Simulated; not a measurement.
The gradient vanishes at this geometry of Ge2Si2.

```xyz
4

Si     2.0053     0.0186     0.0000
Ge    -0.0118     1.2749     0.0000
Si    -2.0053    -0.0186     0.0000
Ge     0.0118    -1.2749     0.0000
```
Charge 0, spin multiplicity 1.

### Question
A frequency calculation with PBE0-D3(BJ)/def2-TZVP, restricted as run follows. What does it show?

### Answer
Minimum. Harmonic wavenumbers (cm⁻¹): 70, 190, 244, 319, 399, 405. The finite-difference Hessian keeps the D3 coordination weights fixed. Another start of this set ends 34.40 kJ/mol lower at this level (planar, 5 bonds (2 Ge with 2 neighbours, 2 Si with 3 neighbours); D2h). The multiplicity was held at 1; other spin states were not compared, and one may lie lower.
